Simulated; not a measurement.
Reactions of CH4AlN, SMILES `N=[CH][AlH2]`.

Gas-phase electronic energies from the program, PBE0-D4/def2-TZVP geometries. CCSD(T)/CBS adds triple-zeta CCSD(T) − MP2 to the extrapolated MP2 energy (def2 sets, frozen cores). This one scheme is used for every species. Double bonds are as drawn, so ΔE can hold a change between cis and trans. DFT in def2-TZVPP. B3LYP here is the variant with VWN-RPA as its local correlation; programs differ in this. Each species was taken in one conformer, which may not be the lowest. Close contacts that the SMILES don't draw, and that count in the energies: Al···F 1.99 Å in `[F][Al]([F])[S][AlH2]`.

| reaction | CCSD(T)/CBS(def2) (kJ/mol) |
| --- | --- |
| `N=[CH][AlH2]` + `F/C=C\S` → `F/C=C/[S][AlH2]` + `C=N` | -118 |
| `N=[CH][AlH2]` + `C[O][AlH2]` → `[CH3][AlH2]` + `N=C[O][AlH2]` | ? |
| `N=[CH][AlH2]` + `CO[SiH3]` → `CO[SiH2][AlH2]` + `C=N` | -5 |
| `N=[CH][AlH2]` + `CC(O)F` → `CC(F)OC=N` + `[AlH3]` | 3 |
| `N=[CH][AlH2]` + `[SiH3]CC(Cl)Cl` → `N=[CH][AlH][CH2][SiH3]` + `ClCCl` | -50 |
| `N=[CH][AlH2]` → `[CH2]1[NH][AlH]1` | ? |
| `N=[CH][AlH2]` + `CBC` → `C[B](C)[AlH2]` + `C=N` | 27 |
| `N=[CH][AlH2]` + `[F][Al]([F])[SH]` → `[F][Al]([F])[S][AlH2]` + `C=N` | -162 |

**Question.** Fill in the missing values. (Best estimate.)

**Answer.** The calculation gave: `N=[CH][AlH2]` + `C[O][AlH2]` → `[CH3][AlH2]` + `N=C[O][AlH2]`: -90.7 kJ/mol; `N=[CH][AlH2]` → `[CH2]1[NH][AlH]1`: -9.2 kJ/mol.

Largest T1 diagnostic: 0.015, for `N=C[O][AlH2]`.

Wall-clock times of runs on species here (4 to 13 atoms): PBE0-D4/def2-TZVPP single point (20 runs), 0.35 to 10 s each; PBE0-D4/def2-TZVP relaxation (20 runs), 1.1 s to 1.9 min each; CCSD(T)/def2-TZVPP single point (20 runs), 0.85 s to 9.5 min each; PBE0-D4/def2-TZVP vibrational analysis (16 runs), 6 s to 3.9 min each. They ran on 2 to 4 threads of various Arm Neoverse and Intel Xeon processors (where recorded). Some hosts were shared with other jobs. The program was a development build.
